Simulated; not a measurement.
Results of a calculation; reference values are marked as such.
Species: Cf XXXIII. Configuration: [Kr] 4d10 4f14 5s2 5p4. Code: a radial shooting solver on a logarithmic mesh with Libxc functionals. Model: Dirac Kohn-Sham, PBE, spin-unpolarised, spherical densities, point nucleus; open shells are shared between the two j in proportion to 2j + 1.

Radial electron density D(r) = 4 pi r^2 rho(r):

| r (bohr) | D(r) (e/bohr) |
|---|---|
| 0.00189 | 67.97 |
| 0.002461 | 87.76 |
| 0.003179 | 108.9 |
| 0.00414 | 130.4 |
| 0.005348 | 147.6 |
| 0.006963 | 157.3 |
| 0.009067 | 156.3 |
| 0.01171 | 146.9 |
| 0.01525 | 137.6 |
| 0.0197 | 141.3 |
| 0.02565 | 163.2 |
| 0.0334 | 187.9 |
| 0.04315 | 188.5 |
| 0.05618 | 164.2 |
| 0.07258 | 156.1 |
| 0.0945 | 181.0 |
| 0.1231 | 181.0 |
| 0.159 | 135.9 |
| 0.207 | 121.0 |
| 0.2674 | 135.6 |
| 0.3482 | 102.1 |
| 0.4533 | 50.03 |
| 0.5856 | 24.13 |
| 0.7625 | 8.489 |
| 0.985 | 1.301 |
| 1.283 | 0.05309 |
| 1.67 | 0.0004189 |

D(r) has 4 maxima, at r = 0.00773, 0.0383, 0.108, 0.265 bohr, and minima at 0.0165, 0.0675, 0.193 bohr, inside which lie 2.12, 10.78, 30.43 electrons.

The calculation behind this took 0.14 s of wall time on one thread (processor not recorded).
